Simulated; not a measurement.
Nudged elastic band run: C$_{2}$H$_{8}$B$_{2}$

Input file:

```yaml
crystal:
  periodic: [false, false, false]
  atoms:
    - { symbol: B, position_ang: [-1.106357, 1.029527, -0.211002] }
    - { symbol: C, position_ang: [0.194647, 0.24083, 0.111061] }
    - { symbol: B, position_ang: [-0.103707, -0.536488, 1.424581] }
    - { symbol: C, position_ang: [0.845422, -0.538488, -1.033834] }
    - { symbol: H, position_ang: [-1.693183, 0.83928, -1.240244] }
    - { symbol: H, position_ang: [-1.541009, 1.828676, 0.567871] }
    - { symbol: H, position_ang: [0.831462, 1.061516, 0.50723] }
    - { symbol: H, position_ang: [-0.404662, 0.051414, 2.423584] }
    - { symbol: H, position_ang: [-0.043257, -1.734676, 1.448591] }
    - { symbol: H, position_ang: [1.066125, 0.103576, -1.892615] }
    - { symbol: H, position_ang: [1.780864, -1.015681, -0.724491] }
    - { symbol: H, position_ang: [0.173665, -1.329484, -1.380742] }
basis:
  gaussian: { orbitals: "6-31G*" }
hamiltonian:
  xc: r2scanh
  dispersion: d4
neb:
  order_check: false
  images: 5
  f_tol: 0.05
  max_iterations: 50
  initial_path: idpp
  final_atoms:
    - { symbol: B, position_ang: [-1.10638251, 1.02957358, -0.21127572] }
    - { symbol: C, position_ang: [0.19450059, 0.24030878, 0.11111406] }
    - { symbol: B, position_ang: [-0.10324128, -0.53650171, 1.42516417] }
    - { symbol: C, position_ang: [0.84522546, -0.53892734, -1.03382017] }
    - { symbol: H, position_ang: [-1.69131772, 0.84261522, -1.24231078] }
    - { symbol: H, position_ang: [-1.54210672, 1.8264816, 0.56950381] }
    - { symbol: H, position_ang: [0.8305615, 1.06209116, 0.50610846] }
    - { symbol: H, position_ang: [-0.04428913, -1.73484542, 1.44969474] }
    - { symbol: H, position_ang: [-0.4025607, 0.05267484, 2.42408743] }
    - { symbol: H, position_ang: [1.06564193, 0.10305852, -1.89283765] }
    - { symbol: H, position_ang: [1.78049841, -1.01670757, -0.72457477] }
    - { symbol: H, position_ang: [0.17348018, -1.32981967, -1.38086357] }
```

Launched with:

```bash
$ dft run input.yaml --threads 1 --pin off --max-ram 2048MiB --backend cpu --events-out ev --progress --plain --runs-dir out
```

Output, in part (warnings, iteration lines, the closing report on the highest movable image, with atoms numbered from 0):

```
NEB end point (image 0): max|allowed force component| = 5.211e-3 eV/Å (the criterion of neb.relax_end_points is 1.000e-2)
NEB end point (image 6): max|allowed force component| = 2.908e-3 eV/Å (the criterion of neb.relax_end_points is 1.000e-2)
NEB iter   1: max|band force component| = 2.013e0 eV/Å  barrier→ = 0.4452 eV  barrier← = 0.4452 eV  Δτ_max = 0.1085 Å  (170 SCF iters)
NEB iter   2: max|band force component| = 7.944e-1 eV/Å  barrier→ = 0.2690 eV  barrier← = 0.2690 eV  Δτ_max = 0.2000 Å  (134 SCF iters)
NEB iter   3: max|band force component| = 1.018e0 eV/Å  barrier→ = 0.2865 eV  barrier← = 0.2865 eV  Δτ_max = 0.0673 Å  (133 SCF iters)
NEB iter   4: max|band force component| = 3.142e-1 eV/Å  barrier→ = 0.1742 eV  barrier← = 0.1742 eV  CI = image 3  Δτ_max = 0.1002 Å  (135 SCF iters)
NEB iter   5: max|band force component| = 2.205e-1 eV/Å  barrier→ = 0.1613 eV  barrier← = 0.1613 eV  CI = image 3  Δτ_max = 0.1993 Å  (133 SCF iters)
NEB iter   6: max|band force component| = 3.532e-1 eV/Å  barrier→ = 0.1334 eV  barrier← = 0.1334 eV  CI = image 3  Δτ_max = 0.1001 Å  (130 SCF iters)
NEB iter   7: max|band force component| = 2.477e-1 eV/Å  barrier→ = 0.1293 eV  barrier← = 0.1293 eV  CI = image 3  Δτ_max = 0.1989 Å  (132 SCF iters)
NEB iter   8: max|band force component| = 5.474e-1 eV/Å  barrier→ = 0.1235 eV  barrier← = 0.1235 eV  CI = image 3  Δτ_max = 0.1003 Å  (134 SCF iters)
NEB iter   9: max|band force component| = 2.677e-1 eV/Å  barrier→ = 0.1158 eV  barrier← = 0.1158 eV  CI = image 3  Δτ_max = 0.1222 Å  (130 SCF iters)
NEB iter  10: max|band force component| = 5.292e-1 eV/Å  barrier→ = 0.1214 eV  barrier← = 0.1214 eV  CI = image 3  Δτ_max = 0.0609 Å  (135 SCF iters)
NEB iter  11: max|band force component| = 3.623e-1 eV/Å  barrier→ = 0.1123 eV  barrier← = 0.1123 eV  CI = image 3  Δτ_max = 0.0611 Å  (138 SCF iters)
NEB iter  12: max|band force component| = 1.044e-1 eV/Å  barrier→ = 0.1069 eV  barrier← = 0.1069 eV  CI = image 3  Δτ_max = 0.0561 Å  (133 SCF iters)
NEB iter  13: max|band force component| = 8.848e-2 eV/Å  barrier→ = 0.1064 eV  barrier← = 0.1064 eV  CI = image 3  Δτ_max = 0.0743 Å  (124 SCF iters)
NEB iter  14: max|band force component| = 1.169e-1 eV/Å  barrier→ = 0.1063 eV  barrier← = 0.1063 eV  CI = image 3  Δτ_max = 0.0371 Å  (122 SCF iters)
NEB iter  15: max|band force component| = 7.768e-2 eV/Å  barrier→ = 0.1062 eV  barrier← = 0.1062 eV  CI = image 3  Δτ_max = 0.0372 Å  (112 SCF iters)
NEB iter  16: max|band force component| = 5.268e-2 eV/Å  barrier→ = 0.1062 eV  barrier← = 0.1062 eV  CI = image 3  Δτ_max = 0.0372 Å  (115 SCF iters)
NEB iter  17: max|band force component| = 3.733e-2 eV/Å  barrier→ = 0.1062 eV  barrier← = 0.1062 eV  CI = image 3  Δτ_max = 0.0000 Å  (242 SCF iters)
Total energy: -3553.11347623 eV, -130.5745118646 hartree
Atom 0 at    -0.893160     1.210043     0.006503 Å, force     0.003329     0.002977    -0.001410 eV/Å
Atom 1 at     0.391993     0.378036     0.028880 Å, force    -0.004239    -0.008391    -0.001740 eV/Å
Atom 2 at    -0.137081    -0.451154     1.269135 Å, force     0.000985     0.005148     0.005566 eV/Å
Atom 3 at     0.662881    -0.659245    -1.081420 Å, force     0.001471     0.003971     0.000861 eV/Å
Atom 4 at    -1.848686     0.829097    -0.613429 Å, force    -0.000456    -0.001171     0.000704 eV/Å
Atom 5 at    -1.006444     2.178428     0.707200 Å, force    -0.001855    -0.000380    -0.000551 eV/Å
Atom 6 at     1.321260     0.875966     0.328999 Å, force     0.001463    -0.000552    -0.000357 eV/Å
Atom 7 at    -1.273296    -0.392120     1.664712 Å, force    -0.000238    -0.001592    -0.000706 eV/Å
Atom 8 at     0.595031    -1.222117     1.821157 Å, force    -0.000012    -0.000846    -0.001539 eV/Å
Atom 9 at     1.000403    -0.150207    -1.989852 Å, force     0.000335     0.000139    -0.000066 eV/Å
Atom 10 at     1.432304    -1.385006    -0.796104 Å, force    -0.000221    -0.000219    -0.000248 eV/Å
Atom 11 at    -0.245193    -1.211721    -1.345792 Å, force    -0.000563     0.000914    -0.000513 eV/Å
Dipole moment:     0.202102    -0.138389    -0.018108 e Å
```

It converged. The profile has 2 maxima (images 3, 5) with wells between them (image 4): this band takes more than one step, which may be the mechanism or a detour left from its start path. A vibrational analysis at the climbing image gives one clearly imaginary mode, 117i cm⁻¹: a first-order saddle point.

Final band (atoms are numbered from 1 in the order of the input):

```json
{"image": "0", "path coordinate (Å)": "0.00", "energy (kJ/mol)": "0.0", "dihedral C4–C2–B3–H9 (°)": "-13"}
{"image": "1", "path coordinate (Å)": "0.74", "energy (kJ/mol)": "1.7", "dihedral C4–C2–B3–H9 (°)": "10"}
{"image": "2", "path coordinate (Å)": "1.47", "energy (kJ/mol)": "8.1", "dihedral C4–C2–B3–H9 (°)": "37"}
{"image": "3", "path coordinate (Å)": "2.21", "energy (kJ/mol)": "10.2", "dihedral C4–C2–B3–H9 (°)": "66"}
{"image": "4", "path coordinate (Å)": "3.55", "energy (kJ/mol)": "6.7", "dihedral C4–C2–B3–H9 (°)": "89"}
{"image": "5", "path coordinate (Å)": "4.89", "energy (kJ/mol)": "9.7", "dihedral C4–C2–B3–H9 (°)": "126"}
{"image": "6", "path coordinate (Å)": "6.23", "energy (kJ/mol)": "0.0", "dihedral C4–C2–B3–H9 (°)": "168"}
```

The run took 12 min on 1 thread of Arm Neoverse N1, with other jobs on the host, peak memory 0.18 GiB.
